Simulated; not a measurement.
Reactions of C2H7BO, SMILES `CBCO`.

Program: an electronic-structure code. Geometries: PBE0-D4/def2-TZVP. ΔE: electronic, gas phase. CBS: MP2 limit from def2 TZ/QZ plus the TZ coupled-cluster correction, frozen cores. This one scheme is used for every species. def2 core potentials past Kr. For Ge, In, Se outer-core shells are correlated without core-valence functions, which leaves a few kJ/mol of doubt a bond. Scalar relativity is left out up to krypton. One conformer a species, not always the lowest. Close contacts that the SMILES don't draw, and that count in the energies: O···B 1.68 Å in `BCO`; S···B 2.15 Å in `CBCS`.

(1) Order these by ΔE at CCSD(T)/CBS, lowest first. (Best estimate.)
A. `CBCO` + `[F][In]([F])[SeH]` → `BCO` + `C[Se][In]([F])[F]`
B. `CBCO` + H–F → `CBCF` + H₂O
C. `CBCO` + `[SH][GeH3]` → `CB[S][GeH3]` + CH₃OH
D. `CBCO` + `[CH3][Al]([F])[SH]` → `C[S][Al]([CH3])[F]` + `BCO`
E. `CBCO` + H₂S → `CBCS` + H₂O
F. `CBCO` + `N[SiH3]` → `CBN[SiH3]` + CH₃OH
G. `CBCO` + `O=CO` → `CBOC=O` + CH₃OH
H. `CBCO` + `[SiH3]S` → `OCS[SiH3]` + `BC`

Largest T1 diagnostic: 0.016, for `O=CO`.

Results:

(1) F (-133.2 kJ/mol), G (-109.7 kJ/mol), C (-94.4 kJ/mol), E (-69.4 kJ/mol), B (-2.6 kJ/mol), H (+46.0 kJ/mol), A (+56.8 kJ/mol), D (+72.8 kJ/mol).

Wall-clock times of runs on species here (2 to 12 atoms): PBE0-D4/def2-TZVP relaxation (21 runs), 0.6 to 87 s each; PBE0-D4/def2-TZVP vibrational analysis (20 runs), 0.8 s to 3.7 min each. They ran on 2 to 4 threads of various AMD EPYC, Arm Neoverse and Intel Xeon processors (where recorded). Some hosts were shared with other jobs. The program was a development build.
